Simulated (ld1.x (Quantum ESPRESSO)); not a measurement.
Pseudopotential generation for Np: PAW, revPBE, scalar-relativistic.

```
Element                 : Np
Generator               : ld1.x (Quantum ESPRESSO) 7.5
Type                    : PAW
Functional              : revPBE
Relativity              : scalar-relativistic
Frozen core             : [Xe] 4f14 5d10
Valence charge          : 15
Reference configuration : 5f4 6s2 6p6 6d1 7s2 7p0
Partial waves           : 6s (bound): rcut 2.90, rcutus 3.10 bohr; 7s (bound): rcut 2.90, rcutus 3.10 bohr; 6p (bound): rcut 3.54, rcutus 4.66 bohr; 7p (bound, empty): rcut 3.54, rcutus 4.66 bohr; 6d (bound): rcut 4.04, rcutus 4.92 bohr; 6d channel at 0.2 Ry: rcut 4.04, rcutus 4.92 bohr; 5f (bound): rcut 1.90, rcutus 2.20 bohr; 5f channel at 0.4 Ry: rcut 1.90, rcutus 2.20 bohr
Local potential         : all-electron potential smoothed inside 2.58 bohr (lloc = -2)
Core correction         : a·sin(br)/r model core inside 1.85 bohr
Augmentation charge     : PSQ, inside the norm-conserving radii
```

All-electron outer shells of the reference configuration (revPBE, scalar-relativistic, ld1.x):

| shell | level (eV) | outermost node (bohr) | outermost maximum (bohr) |
| --- | --- | --- | --- |
| 5p | -217.34 | 0.40 | 0.69 |
| 5d | -104.64 | 0.42 | 0.78 |
| 6s | -49.93 | 0.76 | 1.32 |
| 6p | -23.97 | 0.87 | 1.58 |
| 7s | -4.25 | 1.71 | 3.42 |
| 5f | -4.25 | 0.43 | 1.02 |
| 6d | -2.22 | 1.05 | 2.35 |
| 7p | -1.12 | 2.17 | 4.92 |

**Question.** Does the generator finish with these settings?

**Answer.** Yes, a potential is produced.

**Question.** Is the overlap operator S = 1 + Σ q|β⟩⟨β| positive definite (Bessel basis up to 400 Ry)?

**Answer.** No: its lowest eigenvalue is -32.368, in the d channel, so the generalised eigenproblem breaks down once the basis is large enough.

Test run stopped at test 1 of 7 (negative rho).

The ghost test of this file was not conclusive. Its overlap operator is not positive definite in a basis up to 400 Ry (lowest eigenvalue s -0.16, d -32.37), so the file is unfit for use: the generalised eigenproblem breaks down once the basis is large enough, and its test numbers describe a broken file.

The calculation behind this needed 1.4 s of wall time on one thread (processor not recorded).
